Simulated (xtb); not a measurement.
Someone meant to run GFN2-xTB with ALPB(water) in xtb 6.7.1 on H2Be, triplet, geometry from GFN2-xTB (such geometries of metal compounds can be far from the true shape) (a higher spin typed on purpose: for a closed-shell molecule this is an excited state).

Here is a job for xtb.
```
$ xtb mol.xyz --gfn 2 --chrg 1 --uhf 2 --alpb water --json

# file mol.xyz
3

Be    -0.05315013     0.26940729     0.24031424
H      0.48591557    -1.04044807     0.16569329
H     -0.27331505    -0.03718111    -1.12695024
```

It wrote (shortened):

```
   ID    Z sym.   atoms
    1    4 Be     1
    2    1 H      2, 3

           -------------------------------------------------
          |                Calculation Setup                |
           -------------------------------------------------

           -------------------------------------------------
          |                 G F N 2 - x T B                 |
           -------------------------------------------------

      * Solvation model:               ALPB
        Solvent                        water
        Parameter file                 internal GFN2-xTB/ALPB
        Dielectric constant                8.0200E+01
        Reference state                gsolv [1 M gas/solution]
        Free energy shift                  1.0808E-03 Eh       6.7819E-01 kcal/mol
        Temperature                        2.9815E+02 K
        Density                            1.0000E+00 kg/L
        Solvent mass                       1.8000E+01 g/mol
        Interaction kernel             P16
        Born radius scaling (c1)           1.4744E+00
        Born radii integrator          GBOBC
        Born offset                        0.0000E+00 a0       0.0000E+00 AA
        H-bond correction              true
        Ion screening                  false
        Surface tension                    1.0000E-05 Eh       1.5569E+01 dyn/cm
        Grid points                               230 per atom

          ...................................................
          :                      SETUP                      :
          :.................................................:
          :  # basis functions                   6          :
          :  # atomic orbitals                   6          :
          :  # shells                            4          :
          :  # electrons                         3          :
          :  max. iterations                   250          :
          :  Hamiltonian                  GFN2-xTB          :
          :  restarted?                      false          :
          :  GBSA solvation                   true          :
          :  PC potential                    false          :
          :  electronic temp.          300.0000000     K    :
          :  accuracy                    1.0000000          :
          :  -> integral cutoff          0.2500000E+02      :
          :  -> integral neglect         0.1000000E-07      :
          :  -> SCF convergence          0.1000000E-05 Eh   :
[...]
         :: total energy              -1.285075457316 Eh    ::
[...]
         2        1.0000           -0.4344100             -11.8209 (HOMO)
         3                         -0.3335671              -9.0768 (LUMO)
         4                         -0.3111092              -8.4657
         5                          0.0158213               0.4305
         6                          0.5034381              13.6992
      -------------------------------------------------------------
                  HL-Gap            0.1008429 Eh            2.7441 eV
             Fermi-level           -0.4308980 Eh          -11.7253 eV

     #   Z          covCN         q      C6AA      α(0)
     1   4 Be       1.694     0.538    13.855     8.697
     2   1 H        0.847     0.231     0.963     1.538
     3   1 H        0.847     0.231     0.962     1.537

 Mol. C6AA /au·bohr⁶  :         30.577563
 Mol. C8AA /au·bohr⁸  :        962.602358
 Mol. α(0) /au        :         11.772173

Wiberg/Mayer (AO) data.
largest (>0.10) Wiberg bond orders for each atom

 ---------------------------------------------------------------------------
     #   Z sym  total        # sym  WBO       # sym  WBO       # sym  WBO
 ---------------------------------------------------------------------------
     1   4 Be   1.496 --     2 H    0.748     3 H    0.748
     2   1 H    0.889 --     1 Be   0.748     3 H    0.141
     3   1 H    0.889 --     1 Be   0.748     2 H    0.141
 ---------------------------------------------------------------------------

Topologies differ in total number of bonds
Writing topology from bond orders to xtbtopo.mol

molecular dipole:
                 x           y           z       tot (Debye)
 q only:        0.039      -0.197      -0.176
   full:       -0.175       0.886       0.790       3.051
molecular quadrupole (traceless):
                xx          xy          yy          xz          yz          zz
 q only:       -0.846      -0.654       0.312       0.444       0.025       0.534
  q+dip:       -2.416      -1.369       1.252       0.299       1.853       1.164
   full:       -0.751      -0.125       0.605      -0.489       1.645       0.146

           -------------------------------------------------
          | TOTAL ENERGY               -1.285075457316 Eh   |
          | GRADIENT NORM               0.032977187461 Eh/α |
          | HOMO-LUMO GAP               2.744076197948 eV   |
           -------------------------------------------------

normal termination of xtb
```

Question: Why isn't this the intended calculation, and what should change?

Answer: The charge was typed as 1. That leaves 3 electrons, which cannot form a triplet: despite --uhf 2, xtb computed the doublet cation, with one singly occupied orbital. The run ends without an error, but with the wrong result: -1.28508 Eh against -1.56454 Eh for the correct input (175.4 kcal/mol). Signs: gap 2.74 eV in place of 2.45 eV; gradient norm 0.033 Eh/bohr in place of 0.008 Eh/bohr. Mend: --chrg 0.
```diff
-$ xtb mol.xyz --gfn 2 --chrg 1 --uhf 2 --alpb water --json
+$ xtb mol.xyz --gfn 2 --chrg 0 --uhf 2 --alpb water --json
```
